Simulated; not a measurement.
Tm+, configuration [Kr] 4d10 4f13 5s2 5p5 6s1 5f1 (not the ground configuration). All-electron calculation, Dirac Kohn-Sham, XLYP, spin-unpolarised, spherical densities, finite nucleus; open shells are shared between the two j in proportion to 2j + 1; Fermi nuclear charge, rms radius 5.2256 fm. Program: a radial shooting solver on a logarithmic mesh with Libxc functionals.

Radial electron density D(r) = 4 pi r^2 rho(r):

| r (bohr) | D(r) (e/bohr) |
|---|---|
| 0.001972 | 16.30 |
| 0.00276 | 26.12 |
| 0.003862 | 40.09 |
| 0.005361 | 57.48 |
| 0.007502 | 76.66 |
| 0.0105 | 91.65 |
| 0.01469 | 95.84 |
| 0.02039 | 89.31 |
| 0.02854 | 85.16 |
| 0.03993 | 100.4 |
| 0.05588 | 122.3 |
| 0.07757 | 115.0 |
| 0.1085 | 94.84 |
| 0.1519 | 108.1 |
| 0.2126 | 97.66 |
| 0.2951 | 55.98 |
| 0.4129 | 59.93 |
| 0.5778 | 53.27 |
| 0.8085 | 25.74 |
| 1.122 | 13.70 |
| 1.571 | 6.561 |
| 2.198 | 1.926 |
| 3.075 | 0.6217 |
| 4.269 | 0.2615 |
| 5.974 | 0.1500 |
| 8.36 | 0.1279 |
| 11.7 | 0.05179 |
| 16.24 | 0.007203 |
| 22.72 | 0.0001609 |

D(r) has 4 maxima, at r = 0.0138, 0.0615, 0.171, 0.466 bohr, and minima at 0.0268, 0.112, 0.330 bohr, inside which lie 2.02, 11.16, 29.67 electrons.

Run time: the run behind this took 0.21 s of wall time on one thread (processor not recorded).
